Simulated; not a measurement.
`CB/C=C/[SiH3]` + `BS[SiH2][SiH2]C` → `BS[SiH2]BC` + `C[SiH2]/C=C/[SiH3]`  (redistribution)

Program: an electronic-structure code. Geometries: PBE0-D4/def2-TZVP. ΔE: electronic, gas phase. CBS: MP2 limit from def2 TZ/QZ plus the TZ coupled-cluster correction, frozen cores. Double bonds are as drawn, so ΔE can hold a change between cis and trans. Functionals use def2-TZVPP. One conformer a species, not always the lowest.

| level | ΔE (kJ/mol) |
| --- | --- |
| PBE-D4 | 43.3 |
| ωB97M-V | 37.7 |
| r2SCAN | 40.7 |
| MP2/def2-QZVPP | 38.0 |

**Question.** What does CCSD(T)/CBS give? (Estimate.)

**Answer.** The program gave: +38.5 kJ/mol. The listed levels differ from it by 4.8, -0.8, 2.2, -0.5 kJ/mol.

Largest T1 diagnostic among the species: 0.014.

CCSD(T)/CBS has its own doubt, a few kJ/mol and more with outer-core shells, so smaller differences from it don't rank the levels.

Wall times of runs on species here: CCSD(T)/def2-TZVPP single point (4 runs), 4.2 to 6.1 min each. They ran on 4 threads of various AMD EPYC, Arm Neoverse and Intel Xeon processors. Shared hosts; development build.
